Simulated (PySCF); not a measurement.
**Löwdin shares of the frontier orbitals**

Species: InCl2Ph, C₆H₅Cl₂In.
Structure used (PBE0-D3(BJ)/def2-SVP), in Å, numbered top down from 1:
```xyz
14
C6H5Cl2In angstrom
In     1.4616    2.3405    0.1140
Cl     3.7898    2.4339    0.3711
Cl     0.5782    4.5091    0.0476
C      0.3267    0.5399    0.0101
C      0.0302   -0.1556    1.1894
C     -0.7053   -1.3398    1.1409
C     -1.1421   -1.8408   -0.0840
C     -0.8496   -1.1537   -1.2608
C     -0.1222    0.0357   -1.2168
H      0.3658    0.2157    2.1622
H     -0.9353   -1.8725    2.0669
H     -1.7146   -2.7705   -0.1209
H     -1.1916   -1.5443   -2.2226
H      0.0889    0.5585   -2.1539
```

Method used: TDDFT wB97X-D/def2-SVPD, vertical, gas phase, core orbitals frozen in the response, def2 core potentials past Kr (PySCF 2.14.0, density-fitted response routines). Spin–orbit coupling is left out.

Kohn–Sham orbitals with the atoms that hold most of them (Löwdin shares over 4%, at most four atoms; ? is withheld):

```json
{"orbital": "HOMO-3", "ε (eV)": "-10.62", "atoms": "Cl2 49%, Cl3 48%"}
{"orbital": "HOMO-2", "ε (eV)": "-10.35", "atoms": "Cl2 25%, Cl3 24%, C4 19%, In1 13%"}
{"orbital": "HOMO-1", "ε (eV)": "-9.80", "atoms": "C4 25%, C7 24%, C6 11%, C9 11%"}
{"orbital": "HOMO", "ε (eV)": "-9.77", "atoms": "C5 21%, C8 20%, C9 20%, C6 20%"}
{"orbital": "LUMO", "ε (eV)": "-0.36", "atoms": "?"}
{"orbital": "LUMO+1", "ε (eV)": "-0.10", "atoms": "In1 55%, Cl3 12%, Cl2 12%, C4 8%"}
{"orbital": "LUMO+2", "ε (eV)": "0.55", "atoms": "C4 21%, C7 19%, C9 12%, C5 11%"}
```

(1) Give the leading atoms of the LUMO.

(2) How does S1 compare with the orbital gap of 9.41 eV?

Answers

(1) In1 (bonded to C and 2 Cl) 44%; Cl3 (bonded to In) 17%; Cl2 (bonded to In) 17%; C4 (bonded to 2 C and In) 14%. By element: indium 44%, chlorine 34%, carbon 14% or more.

(2) S1 is at 5.42 eV (f = 0.0017), 3.98 eV below the gap, made of HOMO→LUMO+2 (47%), HOMO-1→LUMO+3 (42%). Its leading pair isn't HOMO and LUMO; the energies of that pair differ by 10.33 eV. 

Next come S2 at 5.57 eV (f 0.0046), HOMO-1→LUMO (84%); S3 at 5.74 eV (f 0.040), HOMO-2→LUMO+1 (64%), HOMO-2→LUMO (20%); S4 at 5.76 eV (f 0.0073), HOMO→LUMO (68%), HOMO-1→LUMO+1 (17%); S5 at 5.81 eV (f 0.036), HOMO-3→LUMO (82%).

Orbitals of the list HOMO-3 to LUMO+2 that lie within 0.01 eV of each other are written together with a slash and their weights summed (≥ marks a lower bound); for degenerate orbitals outside that list single weights are arbitrary.

Löwdin shares depend on the basis, the more so with diffuse functions.

Time: 5.6 min of wall time (grids of density and orbitals included); peak memory 1.4 GiB. Hardware: Arm Neoverse V2, one thread, no GPU, shared host with 96 logical CPUs at a one-minute load of 29.

One conformer stands for the species.
